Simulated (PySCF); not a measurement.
Gas-phase reaction: 2 SnHCl3 + N2 ⇌ 2 SnCl2 + 2 Cl + N2H2

Energies from PySCF, thermal terms from the rigid-rotor harmonic-oscillator model, ideal gas at 1 bar. † marks an energy on the PBE0/def2-TZVP geometry and frequencies; other levels use their own. MP2 freezes the core. Open shells (unrestricted): Cl (multiplicity 2); the rest are closed-shell singlets. Spin-orbit splitting is ignored; it lowers the true energy and changes the entropy of Cl. Sn: scalar-relativistic def2 core potential, no spin-orbit coupling. SnHCl3: computed as isolated molecules; such fragments, hydroxides, amides, oligomers or adducts are transient or little studied in the gas. MP2 isn't extrapolated to the basis-set limit.

PBE0/def2-TZVP gives ΔH°(298 K) = 677 kJ.

Question: What do ωB97M-V/def2-TZVP†, ωB97X-V/def2-TZVP†, MP2/def2-TZVPP† give?

Answer: ωB97M-V/def2-TZVP†: 715 kJ; ωB97X-V/def2-TZVP†: 726 kJ; MP2/def2-TZVPP†: 741 kJ. For scale, ΔH°(298 K) is 677 kJ at this level, 715 kJ at ωB97M-V/def2-TZVP†, and runs from 225 to 750 kJ over the 18 levels computed († marks an energy on the PBE0/def2-TZVP geometry).
